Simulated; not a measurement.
Values are calculated unless marked as measured or tabulated.
Neutral protactinium, 91 electrons, occupied as [Rn] 5f2 6d1 7s2. Level of theory: scalar-relativistic Kohn-Sham, exchange-only LDA, spin-polarised, spherical densities, finite nucleus; open shells are filled with parallel spins first (spin-orbit coupling, left out, can overturn this in heavy ions); Fermi nuclear charge, rms radius 5.6995 fm (a radial shooting solver on a logarithmic mesh with Libxc functionals).

Normalised radial functions P(r) = r R(r), r in bohr:

| r | 6s down | 6d up | 5f down |
|---|---|---|---|
| 0.00145 | 0.0797 | 0.0000 | 0.0000 |
| 0.001997 | 0.0950 | 0.0000 | 0.0000 |
| 0.002772 | 0.1104 | 0.0001 | 0.0000 |
| 0.003817 | 0.1227 | 0.0002 | 0.0000 |
| 0.005257 | 0.1278 | 0.0005 | 0.0000 |
| 0.007298 | 0.1190 | 0.0011 | 0.0000 |
| 0.01005 | 0.0888 | 0.0026 | 0.0001 |
| 0.01384 | 0.0308 | 0.0057 | 0.0003 |
| 0.01906 | -0.0534 | 0.0121 | 0.0010 |
| 0.02646 | -0.1453 | 0.0248 | 0.0030 |
| 0.03644 | -0.1921 | 0.0463 | 0.0086 |
| 0.05018 | -0.1340 | 0.0772 | 0.0230 |
| 0.06965 | 0.0527 | 0.1092 | 0.0571 |
| 0.09592 | 0.2439 | 0.1147 | 0.1235 |
| 0.1321 | 0.2136 | 0.0597 | 0.2291 |
| 0.1834 | -0.1246 | -0.0617 | 0.3491 |
| 0.2525 | -0.3766 | -0.1605 | 0.3922 |
| 0.3478 | -0.0871 | -0.1132 | 0.2568 |
| 0.4828 | 0.4699 | 0.0945 | -0.0902 |
| 0.6648 | 0.3992 | 0.2571 | -0.5025 |
| 0.9156 | -0.3740 | 0.1690 | -0.7786 |
| 1.271 | -0.9621 | -0.1532 | -0.8067 |
| 1.75 | -0.8190 | -0.4638 | -0.6449 |
| 2.41 | -0.3721 | -0.5907 | -0.4250 |
| 3.346 | -0.0879 | -0.5224 | -0.2388 |
| 4.608 | -0.0106 | -0.3560 | -0.1235 |
| 6.346 | -0.0005 | -0.1860 | -0.0582 |
| 8.809 | 0.0000 | -0.0686 | -0.0234 |
| 12.13 | 0.0000 | -0.0173 | -0.0080 |

6s down: eigenvalue -43.792 eV, 5 radial nodes at r = 0.0157, 0.0644, 0.166, 0.365, 0.797 bohr, <r> = 1.51 bohr, 90 % of the charge inside 2.15 bohr. 6d up: eigenvalue -2.013 eV, 3 radial nodes at r = 0.157, 0.423, 1.10 bohr, <r> = 3.34 bohr, 90 % of the charge inside 5.28 bohr. 5f down (empty): eigenvalue -0.533 eV, 1 radial node at r = 0.449 bohr, <r> = 1.67 bohr, 90 % of the charge inside 2.81 bohr.

Time and hardware: the run behind this took 2.4 s of wall time on one thread (processor not recorded).
